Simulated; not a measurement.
Nudged elastic band run: AlClH₅NSi

Input file:

```yaml
crystal:
  periodic: [false, false, false]
  atoms:
    - { symbol: Al, position_ang: [-0.701848, 0.296333, -0.371087] }
    - { symbol: Si, position_ang: [0.785846, 0.118765, 1.551794] }
    - { symbol: "N", position_ang: [-0.378817, -0.508642, -1.923358] }
    - { symbol: H, position_ang: [0.436458, -1.076596, -2.128908] }
    - { symbol: Cl, position_ang: [-2.515763, 1.425742, -0.293779] }
    - { symbol: H, position_ang: [0.838092, -1.298644, 2.047338] }
    - { symbol: H, position_ang: [2.184699, 0.511668, 1.169596] }
    - { symbol: H, position_ang: [0.340264, 0.996754, 2.682076] }
    - { symbol: H, position_ang: [-0.98903, -0.465281, -2.733672] }
magnetization:
  spin_polarized: true
basis:
  gaussian: { orbitals: cc-pVDZ }
hamiltonian:
  xc: pbe0
  dispersion: d4
neb:
  order_check: false
  images: 5
  f_tol: 0.05
  max_iterations: 60
  final_atoms:
    - { symbol: Al, position_ang: [-1.38199142, 0.68709057, -0.78415245] }
    - { symbol: Si, position_ang: [1.10130962, -0.3855949, 0.909519] }
    - { symbol: "N", position_ang: [0.06102002, -0.33872847, -0.5073991] }
    - { symbol: H, position_ang: [-1.90767843, 1.72401423, 0.27873716] }
    - { symbol: Cl, position_ang: [-2.37867229, 0.44335222, -2.64936024] }
    - { symbol: H, position_ang: [1.09985741, -1.7369017, 1.56403947] }
    - { symbol: H, position_ang: [2.52294084, -0.04010202, 0.57228663] }
    - { symbol: H, position_ang: [0.55908713, 0.62870196, 1.8695962] }
    - { symbol: H, position_ang: [0.3240281, -0.98173289, -1.25326667] }
  initial_path:
    images:
      - { positions_ang: [[-0.701848, 0.296333, -0.371087], [0.785846, 0.118765, 1.551794], [-0.378817, -0.508642, -1.923358], [0.436458, -1.076596, -2.128908], [-2.515763, 1.425742, -0.293779], [0.838092, -1.298644, 2.047338], [2.184699, 0.511668, 1.169596], [0.340264, 0.996754, 2.682076], [-0.98903, -0.465281, -2.733672]] }
      - { positions_ang: [[-0.88670012, 0.38587414, -0.44244429], [0.77604231, 0.07357391, 1.41164414], [-0.38668226, -0.49555924, -1.84981291], [0.43308952, -0.88135649, -1.63821672], [-2.63989332, 1.53416598, -0.29270915], [0.84346721, -1.34496796, 1.86814953], [2.16231014, 0.47069234, 1.02281581], [0.41699964, 0.88798339, 2.59453653], [-0.71873212, -0.63030706, -2.67396294]] }
      - { positions_ang: [[-1.07155225, 0.47541527, -0.51380157], [0.76623861, 0.02838282, 1.27149427], [-0.39454752, -0.48247649, -1.77626781], [0.42972104, -0.68611698, -1.14752544], [-2.76402364, 1.64258996, -0.2916393], [0.84884243, -1.39129192, 1.68896106], [2.13992129, 0.42971667, 0.87603562], [0.49373529, 0.77921278, 2.50699706], [-0.44843425, -0.79533312, -2.61425389]] }
      - { positions_ang: [[-1.25640437, 0.56495641, -0.58515886], [0.75643492, -0.01680827, 1.13134441], [-0.40241277, -0.46939373, -1.70272272], [0.42635256, -0.49087747, -0.65683416], [-2.88815396, 1.75101394, -0.29056945], [0.85421764, -1.43761588, 1.5097726], [2.11753243, 0.38874101, 0.72925542], [0.57047093, 0.67044217, 2.41945759], [-0.17813637, -0.96035918, -2.55454483]] }
      - { positions_ang: [[-1.29826672, 0.60566779, -0.65149006], [0.87139315, -0.13973715, 1.05740261], [-0.24793518, -0.42583864, -1.30428151], [-0.35165777, 0.24741976, -0.34497705], [-2.71832674, 1.3151267, -1.07683305], [0.93609757, -1.53737782, 1.52786155], [2.25266857, 0.24579333, 0.67693249], [0.56667633, 0.65652877, 2.23617046], [-0.01074822, -0.96748375, -2.12078544]] }
      - { positions_ang: [[-1.34012907, 0.64637918, -0.71782125], [0.98635139, -0.26266602, 0.98346081], [-0.09345758, -0.38228356, -0.90584031], [-1.1296681, 0.985717, -0.03311995], [-2.54849951, 0.87923946, -1.86309664], [1.01797749, -1.63713976, 1.54595051], [2.38780471, 0.10284566, 0.62460956], [0.56288173, 0.64261536, 2.05288333], [0.15663994, -0.97460832, -1.68702606]] }
      - { positions_ang: [[-1.38199142, 0.68709057, -0.78415245], [1.10130962, -0.3855949, 0.909519], [0.06102002, -0.33872847, -0.5073991], [-1.90767843, 1.72401423, 0.27873716], [-2.37867229, 0.44335222, -2.64936024], [1.09985741, -1.7369017, 1.56403947], [2.52294084, -0.04010202, 0.57228663], [0.55908713, 0.62870196, 1.8695962], [0.3240281, -0.98173289, -1.25326667]] }
```

Launched with:

```bash
$ dft run input.yaml --threads 2 --pin off --max-ram 3072MiB --backend cpu --events-out ev --progress --plain --runs-dir out
```

Output, in part (warnings, iteration lines, the closing report on the highest movable image, with atoms numbered from 0):

```
NEB end point (image 0): max|allowed force component| = 1.940e-2 eV/Å (the criterion of neb.relax_end_points is 1.000e-2)
NEB end point (image 6): max|allowed force component| = 1.837e-2 eV/Å (the criterion of neb.relax_end_points is 1.000e-2)
NEB iter   1: max|band force component| = 5.598e1 eV/Å  barrier→ = 20.7881 eV  barrier← = 20.9239 eV  Δτ_max = 0.2000 Å  (200 SCF iters)
NEB iter   2: max|band force component| = 2.424e1 eV/Å  barrier→ = 10.2097 eV  barrier← = 10.3456 eV  Δτ_max = 0.2000 Å  (152 SCF iters)
NEB iter   3: max|band force component| = 1.175e1 eV/Å  barrier→ = 7.0754 eV  barrier← = 7.2113 eV  Δτ_max = 0.2000 Å  (154 SCF iters)
NEB iter   4: max|band force component| = 4.915e0 eV/Å  barrier→ = 5.4994 eV  barrier← = 5.6353 eV  Δτ_max = 0.1986 Å  (154 SCF iters)
NEB iter   5: max|band force component| = 1.905e0 eV/Å  barrier→ = 4.4484 eV  barrier← = 4.5843 eV  Δτ_max = 0.2000 Å  (162 SCF iters)
NEB iter   6: max|band force component| = 2.334e0 eV/Å  barrier→ = 3.7037 eV  barrier← = 3.8396 eV  Δτ_max = 0.1003 Å  (161 SCF iters)
NEB iter   7: max|band force component| = 2.354e0 eV/Å  barrier→ = 3.2238 eV  barrier← = 3.3597 eV  Δτ_max = 0.1001 Å  (157 SCF iters)
NEB iter   8: max|band force component| = 2.407e0 eV/Å  barrier→ = 2.8947 eV  barrier← = 3.0305 eV  Δτ_max = 0.1895 Å  (156 SCF iters)
NEB iter   9: max|band force component| = 2.066e0 eV/Å  barrier→ = 2.5301 eV  barrier← = 2.6659 eV  Δτ_max = 0.0932 Å  (161 SCF iters)
NEB iter  10: max|band force component| = 1.725e0 eV/Å  barrier→ = 2.3254 eV  barrier← = 2.4612 eV  Δτ_max = 0.1910 Å  (152 SCF iters)
NEB iter  11: max|band force component| = 2.307e0 eV/Å  barrier→ = 1.8069 eV  barrier← = 1.9428 eV  Δτ_max = 0.1001 Å  (156 SCF iters)
NEB iter  12: max|band force component| = 8.898e-1 eV/Å  barrier→ = 1.4999 eV  barrier← = 1.6357 eV  Δτ_max = 0.2000 Å  (156 SCF iters)
NEB iter  13: max|band force component| = 1.404e0 eV/Å  barrier→ = 1.3861 eV  barrier← = 1.5220 eV  CI = image 5  Δτ_max = 0.2000 Å  (160 SCF iters)
NEB iter  14: max|band force component| = 5.824e-1 eV/Å  barrier→ = 1.3848 eV  barrier← = 1.5207 eV  CI = image 2  Δτ_max = 0.2000 Å  (158 SCF iters)
NEB iter  15: max|band force component| = 5.209e-1 eV/Å  barrier→ = 1.5591 eV  barrier← = 1.6949 eV  CI = image 2  Δτ_max = 0.1981 Å  (158 SCF iters)
NEB iter  16: max|band force component| = 3.449e-1 eV/Å  barrier→ = 1.6664 eV  barrier← = 1.8022 eV  CI = image 2  Δτ_max = 0.2000 Å  (156 SCF iters)
NEB iter  17: max|band force component| = 3.063e-1 eV/Å  barrier→ = 1.7314 eV  barrier← = 1.8672 eV  CI = image 2  Δτ_max = 0.1958 Å  (159 SCF iters)
NEB iter  18: max|band force component| = 2.415e-1 eV/Å  barrier→ = 1.7192 eV  barrier← = 1.8550 eV  CI = image 2  Δτ_max = 0.1919 Å  (158 SCF iters)
NEB iter  19: max|band force component| = 2.076e-1 eV/Å  barrier→ = 1.7140 eV  barrier← = 1.8499 eV  CI = image 2  Δτ_max = 0.1181 Å  (158 SCF iters)
NEB iter  20: max|band force component| = 1.340e-1 eV/Å  barrier→ = 1.7135 eV  barrier← = 1.8493 eV  CI = image 2  Δτ_max = 0.0617 Å  (156 SCF iters)
NEB iter  21: max|band force component| = 5.334e-2 eV/Å  barrier→ = 1.7131 eV  barrier← = 1.8489 eV  CI = image 2  Δτ_max = 0.0235 Å  (151 SCF iters)
NEB iter  22: max|band force component| = 3.611e-2 eV/Å  barrier→ = 1.7128 eV  barrier← = 1.8487 eV  CI = image 2  Δτ_max = 0.0000 Å  (309 SCF iters)
Total energy: -28557.66992851 eV, -1049.4750127889 hartree
Atom 0 at    -1.359087     0.943562     0.020439 Å, force    -0.021336     0.007531     0.009138 eV/Å
Atom 1 at     0.764825    -0.163618     0.976548 Å, force     0.010810    -0.000837     0.006433 eV/Å
Atom 2 at    -0.054838    -0.169994    -0.931484 Å, force     0.036553    -0.007022    -0.006512 eV/Å
Atom 3 at     0.569788     0.306656    -1.594113 Å, force    -0.000734    -0.004212    -0.001565 eV/Å
Atom 4 at    -3.121124     1.348774    -1.164159 Å, force     0.000945     0.001739    -0.000055 eV/Å
Atom 5 at     0.347696    -1.574685     1.268225 Å, force    -0.001237    -0.004457     0.000484 eV/Å
Atom 6 at     2.158769    -0.074492     0.413193 Å, force    -0.008778     0.001354    -0.009353 eV/Å
Atom 7 at     0.929377     0.487914     2.332543 Å, force    -0.005025     0.003248     0.001926 eV/Å
Atom 8 at    -0.235505    -1.104019    -1.321192 Å, force    -0.011199     0.002655    -0.000495 eV/Å
Dipole moment:     0.388052    -0.249265    -0.289065 e Å
```

The forces met the threshold. The profile has 2 maxima (images 2, 4) with wells between them (image 3): this band takes more than one step, which may be the mechanism or a detour left from its start path. Neighbouring images differ by up to 1.3 eV, so the band resolves the path poorly. A vibrational analysis at the climbing image gives one clearly imaginary mode, 228i cm⁻¹: a first-order saddle point. The orbitals stay closed-shell, which can raise the energy where a bond breaks towards radicals; this wasn't checked here.

Final band (atoms are numbered from 1 in the order of the input):

```json
{"image": "0", "path coordinate (Å)": "0.00", "energy (eV)": "0.00", "Al1–Si2 (Å)": "2.44", "N3–H4 (Å)": "1.01", "Al1–H4 (Å)": "2.50"}
{"image": "1", "path coordinate (Å)": "1.85", "energy (eV)": "0.39", "Al1–Si2 (Å)": "2.42", "N3–H4 (Å)": "1.01", "Al1–H4 (Å)": "2.43"}
{"image": "2", "path coordinate (Å)": "3.71", "energy (eV)": "1.71", "Al1–Si2 (Å)": "2.58", "N3–H4 (Å)": "1.03", "Al1–H4 (Å)": "2.59"}
{"image": "3", "path coordinate (Å)": "5.14", "energy (eV)": "0.79", "Al1–Si2 (Å)": "3.41", "N3–H4 (Å)": "1.02", "Al1–H4 (Å)": "2.84"}
{"image": "4", "path coordinate (Å)": "6.57", "energy (eV)": "1.01", "Al1–Si2 (Å)": "3.56", "N3–H4 (Å)": "1.05", "Al1–H4 (Å)": "2.22"}
{"image": "5", "path coordinate (Å)": "8.01", "energy (eV)": "1.01", "Al1–Si2 (Å)": "3.19", "N3–H4 (Å)": "2.30", "Al1–H4 (Å)": "1.56"}
{"image": "6", "path coordinate (Å)": "9.44", "energy (eV)": "-0.14", "Al1–Si2 (Å)": "3.19", "N3–H4 (Å)": "2.96", "Al1–H4 (Å)": "1.58"}
```

The run took 6.8 min on 2 threads of Arm Neoverse V2, on a shared host, peak memory 0.29 GiB.
